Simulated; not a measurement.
Two members of one family ((arene)Cr(CO)3), computed with an electronic-structure code in the gas phase. Binding counts from free atoms in the multiplicity of their measured ground term, without zero-point energy. Names give formal oxidation states. The structures are stationary points that may keep the symmetry of their start. Remarks come from the PBE and PBE0 runs and from stability tests at other levels; not every state was tested.

First: Cr(C6H5OMe)(CO)3 (singlet, charge 0, PBE-D4/def2-SVP geometry).

```xyz
23

Cr    0.8719    0.1762    0.5605
C    -0.6991   -0.3149   -0.9968
O    -1.3319    0.4645   -1.8987
C    -2.4680    1.2131   -1.4798
C     0.5715   -0.8279   -1.4050
C     1.3059   -1.6705   -0.5289
C     0.7929   -2.0242    0.7508
C    -0.4362   -1.4502    1.1733
C    -1.1977   -0.6074    0.3082
H    -2.7745    1.8177   -2.3522
H    -2.2133    1.8918   -0.6379
H    -3.3117    0.5502   -1.1850
H     0.9636   -0.5316   -2.3855
H     2.2943   -2.0375   -0.8420
H     1.3798   -2.6509    1.4347
H    -0.8117   -1.6500    2.1872
H    -2.1369   -0.1712    0.6672
C     0.6539    1.9049    0.0093
O     0.4836    3.0047   -0.3515
C     2.6779    0.4461    0.6191
O     3.8353    0.6078    0.6564
C     0.7997    0.7521    2.2919
O     0.7505    1.1071    3.4048
```

| level | HOMO (eV) | LUMO (eV) | gap (eV) | binding per atom (eV) |
| --- | --- | --- | --- | --- |
| PBE-D4/def2-SVP | -4.93 | -1.81 | 3.12 | 5.36 |
| PBE-D4/def2-TZVP | -5.10 | -2.00 | 3.10 | 5.27 |
| r2SCAN-D4/def2-TZVP | -5.23 | -1.88 | 3.35 | 5.05 |
| PBE0-D4/def2-SVP | -5.99 | -0.99 | 5.01 | 5.10 |
| PBE0-D4/def2-TZVP | -6.09 | -1.13 | 4.96 | 5.02 |

Metal–donor distances: 9 × C 1.83 to 2.27 Å. Remarks: no other spin run, restricted SCF unstable in HF.

Second: Cr(C6H5SMe)(CO)3 (singlet, charge 0, PBE-D4/def2-SVP geometry).

```
atom   x (Å)   y (Å)   z (Å)
 Cr1   0.072   1.039  -0.121
  C2   0.248  -1.176  -0.456
  S3   1.341  -2.404   0.194
  C4   0.728  -2.653   1.884
  C5   0.706  -0.473  -1.617
  C6  -0.131   0.497  -2.233
  C7  -1.431   0.773  -1.725
  C8  -1.855   0.111  -0.540
  C9  -1.038  -0.874   0.087
 H10   1.447  -3.350   2.354
 H11  -0.277  -3.119   1.902
 H12   0.733  -1.699   2.449
 H13   1.719  -0.656  -1.999
 H14   0.247   1.057  -3.101
 H15  -2.060   1.545  -2.189
 H16  -2.825   0.364  -0.091
 H17  -1.391  -1.364   1.003
 C18  -0.830   2.112   1.052
 O19  -1.418   2.794   1.798
 C20   0.957   2.530  -0.703
 O21   1.518   3.482  -1.085
 C22   1.362   0.818   1.155
 O23   2.175   0.646   1.979
```

Q: Estimate how these quantities change from the first to the second (second minus first).

A: 
```
              level  Δ HOMO (eV)  Δ LUMO (eV)  Δ gap (eV)  Δ binding per atom (eV)
    PBE-D4/def2-SVP        -0.09        -0.06        0.03                    -0.08
   PBE-D4/def2-TZVP        -0.08        -0.05        0.02                    -0.07
r2SCAN-D4/def2-TZVP        -0.08        -0.06        0.02                    -0.07
   PBE0-D4/def2-SVP        -0.07        -0.06        0.01                    -0.07
  PBE0-D4/def2-TZVP        -0.06        -0.06        0.00                    -0.06
```

Metal–donor distances: 9 × C 1.83 to 2.25 Å. Remarks: no other spin run, restricted SCF unstable in HF.

Wall times with 23 atoms in the input: PBE-D4/def2-TZVP single point (4 runs), 3.1 to 34 s each on 2 to 4 threads, plus one NVIDIA H100 GPU for 3 of the runs; r2SCAN-D4/def2-TZVP single point (4 runs), 4.1 to 51 s each on 2 to 4 threads, plus one NVIDIA H100 GPU for 3 of the runs; PBE0-D4/def2-TZVP single point (4 runs), 2.5 s to 1.8 min each on 2 to 4 threads, plus one NVIDIA H100 GPU for 3 of the runs; PBE-D4/def2-SVP single point (4 runs), 2.2 to 40 s each on 2 to 4 threads, plus one NVIDIA H100 GPU for one of the runs; PBE0-D4/def2-SVP single point (4 runs), 2.2 to 85 s each on 2 to 4 threads, plus one NVIDIA H100 GPU for one of the runs; PBE-D4/def2-SVP relaxation (2 runs), 38 to 94 s each on 2 to 4 threads, plus one NVIDIA H100 GPU for one of the runs. They ran on 2 to 4 threads of AMD EPYC 7R13 or Arm Neoverse N1, plus one NVIDIA H100 GPU for 12 of the runs. Each time covers all that its run computed. The hosts and some GPUs were shared with other jobs. The program was a development build.
